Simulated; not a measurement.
Reactions of CH4O2SSi, SMILES `O=C[SiH](O)S`.

Computed with an electronic-structure code on PBE0-D4/def2-TZVP structures; ΔE is electronic, products minus reactants. CCSD(T)/CBS adds triple-zeta CCSD(T) − MP2 to the extrapolated MP2 energy (def2 sets, frozen cores). This one scheme is used for every species. DFT in def2-TZVPP. One conformer a species, not always the lowest.

| reaction | CCSD(T)/CBS(def2) (kcal/mol) |
| --- | --- |
| `O=C[SiH](O)S` + fluoromethane → `O=C[SiH](O)CF` + H₂S | 20.6 |
| `O=C[SiH](O)S` → `O=CO` + `[SiH]S` | 52.0 |
| `O=C[SiH](O)S` + HCl → `O=C[SiH](O)Cl` + H₂S | -9.1 |
| `O=C[SiH](O)S` + PH₃ → `O[SiH](P)S` + `C=O` | -7.7 |
| `O=C[SiH](O)S` → `O[SiH]1OCS1` | ? |
| `O=C[SiH](O)S` → `O=C(S)O[SiH3]` | ? |

Question: Fill in the missing values. (An estimate is asked.)

Answer: the program gave: `O=C[SiH](O)S` → `O[SiH]1OCS1`: -28.9 kcal/mol; `O=C[SiH](O)S` → `O=C(S)O[SiH3]`: +13.0 kcal/mol.

Largest T1 diagnostic: 0.016, for `[SiH]S`.

Wall-clock times of runs on species here: PBE0-D4/def2-TZVP vibrational analysis (11 runs), 1.5 s to 2.9 min each. They ran on 2 to 4 threads of various AMD EPYC, Arm Neoverse and Intel Xeon processors (where recorded). Some shared hosts; development build.
